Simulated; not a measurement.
System: CH$_{3}$Mg, charge 1, singlet. Only the singlet is given here. CH3Mg+ (SMILES [CH3][Mg+]).
B3LYP-D3(BJ)/def2-TZVP minimum from the program:
```
C
H 1 1.0877
H 1 1.0877 2 112.34
H 1 1.0877 2 112.34 3 127.82
Mg 1 2.0819 2 106.42 3 -116.09
```
Charge +1, spin multiplicity 1.

Total energies in def2-QZVPP, 8 correlated electrons, 6 frozen orbitals. All rows but UCCSD(T) start from the restricted determinant; spin-orbit terms are left out. Cores are frozen in correlated methods. No relativity. The restricted determinant of CH3Mg+ ([CH3][Mg+], singlet) is unstable towards broken spin symmetry. UCCSD(T) starts from the lower, broken-symmetry UHF determinant (-238.98255 Eh, ⟨S²⟩ = 0.35), which is not a pure singlet.

| method | program | energy (Eh) | minus CCSDT(Q) (mEh) |
|---|---|---|---|
| HF | unnamed code | -238.98006 | 243.96 |
| MP2 | unnamed code | -239.19914 | 24.88 |
| CCSD | unnamed code | -239.21383 | 10.19 |
| CCSD(T) | unnamed code | -239.22318 | 0.85 |
| UCCSD(T) | unnamed code | -239.22235 | 1.67 |
| CCSDT(Q) | unnamed code | -239.22402 | 0.00 |
